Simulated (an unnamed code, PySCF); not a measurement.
Energy difference 2 R1 → P1, each structure at its B3LYP-D3(BJ)/def2-TZVP stationary point, reached from a drawn start (curvature not checked).
R1: CH4 (SMILES C), charge 0, multiplicity 1.
P1, C2H8 (SMILES C.C) (charge 0, multiplicity 1):
```xyz
10

C      0.000     0.000    -1.834
H      0.000     0.000    -2.924
H      1.026     0.009    -1.470
H     -0.506    -0.893    -1.470
H     -0.521     0.885    -1.470
C      0.000     0.000     1.834
H      0.000     0.000     2.924
H      0.521     0.885     1.470
H     -1.026     0.009     1.470
H      0.506    -0.893     1.470
```

P less R. No zero-point or thermal terms. One arrangement of each flexible species, with no search for the lowest. No counterpoise correction.

Cores are frozen in the correlated methods.

Run with the unnamed code (Gaussian orbitals); PySCF for M06-2X and the D3/D4 terms. All values are computed, each at the level named.

```csv
level,reaction energy (kcal/mol)
HF/aug-cc-pVTZ,0.40
PBE-D3(BJ)/def2-TZVPPD,-0.72
r2SCAN/def2-TZVPPD,-0.29
r2SCAN-D4/def2-TZVPPD,-0.52
PBE0/def2-TZVPPD,-0.04
M06-2X/def2-TZVPPD,-0.44
wB97X-V/def2-TZVPPD,-0.54
B2PLYP-D3(BJ)/def2-TZVPPD,___
CCSD(T)/aug-cc-pVTZ,___
```

**Question.** Fill in the missing entries.

**Answer.** 
- B2PLYP-D3(BJ)/def2-TZVPPD, reaction energy (kcal/mol): -0.45
- CCSD(T)/aug-cc-pVTZ, reaction energy (kcal/mol): -0.63

The unnamed code is a quantum-chemistry and plane-wave program.
